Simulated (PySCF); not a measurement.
C2H5Zn, doublet, geometry from GFN2-xTB (such geometries of metal compounds can be far from the true shape) (the spin is typed, not shown lowest). Base run: DF-HF/aug-cc-pVDZ (PySCF).

Input for PySCF:
```python
from pyscf import gto, scf
import numpy

mol = gto.M(
    atom='''
Zn    0.44032735    0.70016093    0.50050119
C    -0.02634732   -1.21256902   -0.53898933
C    -1.41647195   -1.15377456   -1.13236481
H     0.05574648   -2.01250868    0.19634804
H     0.72754669   -1.35642125   -1.31249709
H    -1.50226420   -0.34818435   -1.86207090
H    -2.17096995   -1.00124970   -0.36017584
H    -1.66296377   -2.08840244   -1.64851511
''',
    basis='aug-cc-pvdz',
    spin=1,
    verbose=4,
)
print('smallest overlap eigenvalue', numpy.linalg.eigvalsh(mol.intor('int1e_ovlp'))[0])

mf = scf.UHF(mol)
mf = mf.density_fit(auxbasis='def2-universal-jkfit')
mf.kernel()
```

Each row names what was changed in the base input. In the remove_linear_dep_ rows, lindep (which decides whether the removal is applied at all) was set to the same value as threshold.

```
change                               ΔE vs base (mEh)  basis functions  orbitals kept  dipole (D)  SCF cycles        outcome
-----------------------------------  ----------------  ---------------  -------------  ----------  ----------  -------------
base                                            0.000              150            150        0.23          15      converged
remove_linear_dep_ threshold = 1e-6             0.000              150            150        0.23          15      converged
remove_linear_dep_ threshold = 1e-3                 -              150              -           -          50  not converged
remove_linear_dep_ threshold = 1e-5             0.000              150            150        0.23          15      converged
remove_linear_dep_ threshold = 1e-4             0.000              150            150        0.23          15      converged
cart = on                                      -0.315              164            164        0.23          15      converged
remove_linear_dep_ threshold = 1e-8             0.000              150            150        0.23          15      converged
remove_linear_dep_ threshold = 1e-2                 -              150              -           -          50  not converged
```

Open shells are given as the SCF converged; they aren't shown to be the lowest states, and a large step between rows can be another state.
